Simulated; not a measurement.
Values are calculated unless marked as measured or tabulated.
Initial-state core-level shifts of the rutherfordium ion Rf+ when its valence configuration changes from [Rn] 5f14 6d1 7s2. Code: a radial shooting solver on a logarithmic mesh with Libxc functionals. Model: Dirac Kohn-Sham, PBEsol, spin-unpolarised, spherical densities, point nucleus; open shells are shared between the two j in proportion to 2j + 1. Shifts are changes of the shell-averaged eigenvalues in eV (positive: less bound).

valence	2s	4p	4d	5p
5f13 6d2 7s2	-6.811	-7.173	-7.166	-6.810
5f13 6d2 7s1 7p1	-8.593	-8.953	-8.945	-8.587
5f14 6d3	+2.472	+2.443	+2.447	+2.475
5f13 6d1 7s2 7p1	-10.281	-10.609	-10.603	-10.250
5f14 7s2 7p1	-3.355	-3.322	-3.324	-3.335
5f14 6d2 7s1	+1.322	+1.305	+1.307	+1.320
5f12.5 6d2 7s2 7p0.5	-12.031	-12.568	-12.556	-11.984
5f13.5 6d1 7s2 7p0.5	-5.073	-5.236	-5.234	-5.072
5f14 6d0.5 7s2 7p0.5	-1.657	-1.643	-1.644	-1.650

Cost: 10 timed runs behind this needed 0.22 to 0.25 s of wall time each (median 0.23 s), on one thread (processor not recorded).
